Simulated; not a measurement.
`[SiH3]OBC=S` + HCl → `[SiH3]OBCl` + `C=S` at 400 K and 1 bar (ligand exchange at a B–C bond).

Isolated molecules relaxed with PBE0-D4/def2-TZVP; ΔE leaves out vibrations. CCSD(T)/CBS is the MP2 limit (def2-TZVPP, def2-QZVPP) plus CCSD(T) − MP2 in def2-TZVPP, frozen cores. This one scheme is used for every species. One conformer a species, not always the lowest.

| species | CCSD(T)/CBS energy (Eh) | H − E (kJ/mol) | S (J/(mol·K)) |
| --- | --- | --- | --- |
| `[SiH3]OBC=S` | -827.92915 | 189.6 | 404.3 |
| HCl | -460.38127 | 29.6 | 195.4 |
| `[SiH3]OBCl` | -851.35221 | 143.6 | 351.9 |
| `C=S` | -436.98974 | 79.4 | 242.5 |

H − E and S are ideal-gas, rigid-rotor, harmonic terms from PBE0-D4/def2-TZVP, for one conformer and one mirror image of each species. 1 Eh = 2625.50 kJ/mol, R = 8.31446 J/(mol·K).

By hand: ΔE, ΔH, ΔS and ΔG.

ΔE = (-851.35221) + (-436.98974) − (-827.92915) − (-460.38127) = -0.03153 Eh = -82.8 kJ/mol. Δ(H − E) = 143.6 + 79.4 − 189.6 − 29.6 = 3.8, so ΔH = -79.0 kJ/mol. ΔS = 351.9 + 242.5 − 404.3 − 195.4 = -5.3 J/(mol·K). ΔG = -79.0 − 400 × (-5.3)/1000 = -76.9 kJ/mol.

By hand: the equilibrium constant, and the temperature at which ΔG would vanish if ΔH and ΔS stayed fixed.

log₁₀ K = −ΔG/(RT ln 10) = 10.0. ΔG = 0 at ΔH/ΔS = 14906 K, far beyond where these terms or the molecules hold.

The number of gas molecules stays the same, so ΔS is small and ΔH decides. A doubt of 5 kJ/mol in ΔE shifts log₁₀ K by 0.7 here. Other conformers and mirror images would add mixing entropy, several J/(mol·K) or more a flexible species. Modes under 60 cm⁻¹, often nearly free rotors, make the harmonic entropy too high. These are equilibria of isolated gas molecules and say nothing of rates. Largest T1 diagnostic: 0.016 (customary marks: 0.02 for closed shells, 0.045 for open ones).

Wall-clock times of runs on species here (2 to 10 atoms): PBE0-D4/def2-TZVPP single point (4 runs), 0.2 to 4.2 s each on 2 to 4 threads; CCSD(T)/def2-QZVPP single point (3 runs), 0.95 to 19 s each on 2 threads, plus one NVIDIA H100 GPU for one of the runs; MP2/def2-QZVPP single point, 12 s on 4 threads; PBE0-D4/def2-TZVP vibrational analysis (4 runs), 1.5 s to 3.2 min each on 2 to 4 threads. They ran on Arm Neoverse V1 or Intel Xeon 6975P-C (where recorded). Some hosts and some GPUs were shared, and the program was a development build.
